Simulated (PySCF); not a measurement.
# Finite-field polarisability of F²⁺ (fluorine, charge +2)

[He] 2s2 2p3, high-spin 4S determinant. All numbers are calculated (PySCF 2.14, the spin-free X2C one-electron Hamiltonian (Gaussian nucleus), in aug-cc-pCVTZ-DK with one added diffuse shell each of s, p, d, f type (8s7p5d3f, 75 functions)). Frozen: 1s2. Energy changes in a uniform field (μhartree):

| axis | F (au) | HF | MP2 | CCSD | CCSD(T) |
| --- | --- | --- | --- | --- | --- |
| x | 0.013 | -107.052 | -102.758 | -102.741 | -102.742 |
| x | 0.026 | -428.204 | -411.048 | -410.977 | -410.983 |

Derive α along x at CCSD(T) from the two fields.

With ΔE = −αF²/2 − γF⁴/24, α = −(16 ΔE(F) − ΔE(2F))/(6F²) = 1.216 bohr³.

And the mean polarisability at each level?

HF 1.267, MP2 1.216, CCSD 1.216, CCSD(T) 1.216 bohr³.
